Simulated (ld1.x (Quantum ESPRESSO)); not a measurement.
## LDA (PZ) ultrasoft dataset for fermium (Fm), scalar-relativistic all-electron reference.

fermium (Fm), ultrasoft, made with ld1.x (Quantum ESPRESSO) 7.5 (LDA (PZ), scalar-relativistic). Core [Xe] 4f14 5d10, reference 5f12 6s2 6p6 6d0 7s2 7p0. Waves: 6s (bound): rcut 1.65, rcutus 2.10 bohr; 7s (bound): rcut 1.65, rcutus 2.10 bohr; 6p (bound): rcut 2.10, rcutus 2.30 bohr; 7p (bound, empty): rcut 2.10, rcutus 2.30 bohr; 6d (bound, empty): rcut 2.65, rcutus 3.70 bohr; 6d channel at 1 Ry: rcut 2.65, rcutus 3.70 bohr; 5f (bound): rcut 0.90, rcutus 1.00 bohr; 5f channel at 0.15 Ry: rcut 0.90, rcutus 1.00 bohr. Local part: all-electron potential smoothed inside 2.60 bohr (lloc = -1). Core correction: Bessel-smoothed model core inside 0.60 bohr. Augmentation charge: PSQ, inside the norm-conserving radii.

All-electron outer shells of the reference configuration (LDA (PZ), scalar-relativistic, ld1.x):

```csv
shell,level (eV),outermost node (bohr),outermost maximum (bohr)
5p,-282.08,0.36,0.61
5d,-136.50,0.37,0.68
6s,-60.35,0.66,1.14
6p,-25.13,0.76,1.39
5f,-5.13,0.37,0.82
7s,-4.26,1.50,3.14
7p,-0.89,1.99,4.99
6d,-0.67,0.91,2.42
```

Question: Does the generator finish with these settings?

Answer: Yes, a potential is produced.

Question: Is the overlap operator S = 1 + Σ q|β⟩⟨β| positive definite (Bessel basis up to 400 Ry)?

Answer: No: its lowest eigenvalue is -8.242, in the d channel, so the generalised eigenproblem breaks down once the basis is large enough.

Test run stopped at test 1 of 9 (negative rho).

The ghost test of this file was not conclusive. Its overlap operator is not positive definite in a basis up to 400 Ry (lowest eigenvalue s -5.40, d -8.24), so the file is unfit for use: the generalised eigenproblem breaks down once the basis is large enough, and its test numbers describe a broken file.

The calculation behind this took 1.3 s on one thread (processor not recorded).
